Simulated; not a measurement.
Geometry optimisation, DFT PBEsol, scalar-relativistic, plane waves, PAW.

The input (input.yaml):

```yaml
crystal:
  lattice:
    - [7.67918, 0.0, 0.0]
    - [0.0, 7.67918, 0.0]
    - [0.0, 0.0, 19.219735]
  atoms:
    - { symbol: H, position: [0.409392, 0.0, 0.0520299] }
    - { symbol: H, position: [0.090608, 0.0, 0.0520299] }
    - { symbol: H, position: [0.909392, 0.0, 0.0520299] }
    - { symbol: H, position: [0.590608, 0.0, 0.0520299] }
    - { symbol: H, position: [0.409392, 0.5, 0.0520299] }
    - { symbol: H, position: [0.090608, 0.5, 0.0520299] }
    - { symbol: H, position: [0.909392, 0.5, 0.0520299] }
    - { symbol: H, position: [0.590608, 0.5, 0.0520299] }
    - { symbol: Si, position: [0.25, 0.0, 0.0970617] }
    - { symbol: Si, position: [0.75, 0.0, 0.0970617] }
    - { symbol: Si, position: [0.25, 0.5, 0.0970617] }
    - { symbol: Si, position: [0.75, 0.5, 0.0970617] }
    - { symbol: Si, position: [0.25, 0.25, 0.1676922] }
    - { symbol: Si, position: [0.75, 0.25, 0.1676922] }
    - { symbol: Si, position: [0.25, 0.75, 0.1676922] }
    - { symbol: Si, position: [0.75, 0.75, 0.1676922] }
    - { symbol: Si, position: [0.0, 0.25, 0.2383227] }
    - { symbol: Si, position: [0.5, 0.25, 0.2383227] }
    - { symbol: Si, position: [0.0, 0.75, 0.2383227] }
    - { symbol: Si, position: [0.5, 0.75, 0.2383227] }
    - { symbol: Si, position: [0.0, 0.0, 0.3089533] }
    - { symbol: Si, position: [0.5, 0.0, 0.3089533] }
    - { symbol: Si, position: [0.0, 0.5, 0.3089533] }
    - { symbol: Si, position: [0.5, 0.5, 0.3089533] }
    - { symbol: Si, position: [0.25, 0.0969069, 0.3743808] }
    - { symbol: Si, position: [0.75, 0.0969069, 0.3743808] }
    - { symbol: Si, position: [0.25, 0.4030931, 0.3743808] }
    - { symbol: Si, position: [0.75, 0.4030931, 0.3743808] }
    - { symbol: Cl, position: [0.75, -0.0012422, 0.4797015] }
    - { symbol: Cl, position: [0.25, 0.5012422, 0.4797015] }
    - { symbol: Cl, position: [0.75, 0.5012422, 0.4797015] }
    - { symbol: Sb, position: [0.4126059, -0.0146111, 0.482303] }
basis:
  ecutwfc: 420.0
kpoints:
  mp_grid: { grid: [1, 1, 1] }
hamiltonian:
  xc: pbesol
  pseudopotentials: { kind: paw, paw: { folder: soft_1 } }
scf:
  occupations: { method: fermi_dirac, width: 0.05 }
  lower_state_search: "off"
relax:
  f_tol: 0.08
  max_steps: 25
  adjacent_minimum: "off"
  constraints: [{ sites: [0, 1, 2, 3, 4, 5, 6, 7, 8, 9, 10, 11] }]
```

Command:

```bash
$ dft run input.yaml --threads 1 --pin off --max-ram 3072MiB --backend cpu --events-out ev --progress --plain --runs-dir out
```

Where does it end, and by what steps?

The forces met the threshold. Limits of this set-up: coarse k mesh, thin slab, slab without dipole correction, PAW files made for another functional. After 15 steps the energy has fallen by 1.828 eV; Sb32 moved furthest, 1.58 Å. Joined: Cl30–Sb32 (3.92 → 2.69 Å).

```tsv
step	energy less start (eV)	largest force component (eV/Å)	accepted
0	0.0000	1.505	yes
1	-0.7758	0.568	yes
2	-1.0124	0.313	yes
3	-1.0611	0.190	yes
4	-1.0750	0.123	yes
5	-1.0901	0.104	yes
6	-1.1259	0.196	yes
7	-1.1844	0.270	yes
8	-1.2697	0.336	yes
9	-1.3829	0.391	yes
10	-1.5189	0.398	yes
11	-1.6576	0.482	yes
12	-1.7830	0.291	yes
13	-1.7889	0.411	yes
14	-1.8248	0.090	yes
15	-1.8285	0.028	yes
```

```xyz
32
Lattice="7.6792 0.0000 0.0000 0.0000 7.6792 0.0000 0.0000 0.0000 19.2197" Properties=species:S:1:pos:R:3
H 3.144 0.000 1.000
H 0.696 0.000 1.000
H 6.983 0.000 1.000
H 4.535 0.000 1.000
H 3.144 3.840 1.000
H 0.696 3.840 1.000
H 6.983 3.840 1.000
H 4.535 3.840 1.000
Si 1.920 0.000 1.865
Si 5.759 0.000 1.865
Si 1.920 3.840 1.865
Si 5.759 3.840 1.865
Si 1.916 1.921 3.143
Si 5.817 1.918 3.135
Si 1.906 5.750 3.221
Si 5.770 5.764 3.210
Si 0.020 1.837 4.453
Si 3.872 1.976 4.338
Si -0.010 5.729 4.573
Si 3.844 5.767 4.551
Si -0.019 -0.031 5.926
Si 3.800 0.110 5.674
Si -0.124 3.747 5.800
Si 3.829 3.793 5.817
Si 1.956 0.742 6.884
Si 5.676 0.688 6.870
Si 1.852 3.087 6.750
Si 5.679 3.077 6.998
Cl 5.455 -0.289 8.785
Cl 1.756 3.631 8.873
Cl 5.842 3.845 8.930
Sb 3.311 1.433 8.962
```

Whether the end is a true minimum wasn't checked by a vibrational analysis.

The run took 2.2 min on 1 thread of Arm Neoverse V1 (shared host), peak memory 0.82 GiB.
